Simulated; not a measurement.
Coupled-cluster diagnostics for GeCl(vinyl)3 (C6H9ClGe).

Geometry of the singlet (B3LYP-D4/def2-SVP):

Cartesian coordinates in Å:
```
Ge -0.0025 -0.0035 -0.0055
Cl 1.2545 0.2657 1.7773
C 1.0879 0.4652 -1.5495
C 2.3574 0.8759 -1.4712
H 0.6091 0.3786 -2.5344
H 2.8690 0.9756 -0.5081
H 2.9381 1.1302 -2.3654
C -1.5304 1.1883 0.1882
C -1.7168 2.0011 1.2327
H -2.2708 1.1746 -0.6232
H -1.0016 2.0429 2.0611
H -2.5913 2.6580 1.3042
C -0.5455 -1.8732 -0.0456
C -0.1958 -2.7733 0.8786
H -1.1772 -2.1840 -0.8888
H 0.4354 -2.5032 1.7318
H -0.5195 -3.8189 0.8178
```

Correlated methods freeze 20 core orbitals; core or outer-core shells of Ge are correlated, in sets that lack core-valence functions.

Question: Estimate the CCSD(T) correlation energy, the shares of MP2 and (T), T1 and the reference's ⟨S²⟩ for: charge 0, singlet, own geometry in def2-SVP; and the rough time on 4 threads of Intel Xeon on a shared host.

Answer: 
```
                          state     basis  correlation (eV)  MP2 share (%)  (T) share (%)     T1  ⟨S²⟩ (pure)  wall time                  remarks
charge 0, singlet, own geometry  def2-SVP           -34.474           90.8            3.5  0.011  0.00 (0.00)    2.4 min  restricted SCF unstable
```
Customary marks for T1 are 0.02 (closed shells), 0.045 (open shells) and about 0.05 (3d metals). T1 stays under 0.02 throughout.
